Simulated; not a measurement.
Calculated with an electronic-structure code (gas phase, PBE0-D4/def2-TZVP geometries, no zero-point term in ΔE). CBS: MP2 limit from def2 TZ/QZ plus the TZ coupled-cluster correction, frozen cores. This one scheme is used for every species. DFT in def2-TZVPP. HSE06 is defined as in plane-wave codes. Triplets are unrestricted, without spin–orbit coupling. For Ga outer-core shells are correlated without core-valence functions, which leaves a few kJ/mol of doubt a bond. Scalar relativity is left out up to krypton. Each species was taken in one conformer, which may not be the lowest.

`C[O][Ga]([OH])[F]` → `[CH2]` (triplet) + `[OH][Ga]([OH])[F]`  (formal loss of a carbene)

```csv
level,ΔE (kJ/mol)
BLYP-D4,374.1
HSE06-D4,372.1
PBE-QIDH,368.1
HF/def2-QZVPP,237.6
```

Q: What does CCSD(T)/CBS give? (Best estimate.)

A: the program gave: +372.5 kJ/mol. The listed levels differ from it by 1.6, -0.4, -4.4, -134.9 kJ/mol.

Largest T1 diagnostic among the species: 0.014.

Leaving LDA and LC-ωPBE aside and taking each functional with its dispersion term where it has one, the values, not all of them listed here, spread over 40.9 kJ/mol, from r2SCAN0-D4 to ωB97X-V. LDA lies +69.7 kJ/mol from PBE without D4. From PBE to PBE0 (25 % exact exchange), in def2-TZVPP and without D4, ΔE moves by −9.5 kJ/mol.

CCSD(T)/CBS has its own doubt, a few kJ/mol and more with outer-core shells, so smaller differences from it don't rank the levels.

Wall-clock times of runs on species here (3 to 9 atoms): LC-wPBE/def2-TZVPP single point (2 runs), 0.55 to 1.6 s each; PBE0-D4/def2-TZVP vibrational analysis (3 runs), 1.9 s to 1.8 min each. They ran on 2 to 4 threads of AMD EPYC 7R13 or Intel Xeon Platinum 8488C (where recorded). Some hosts were shared with other jobs. The program was a development build.
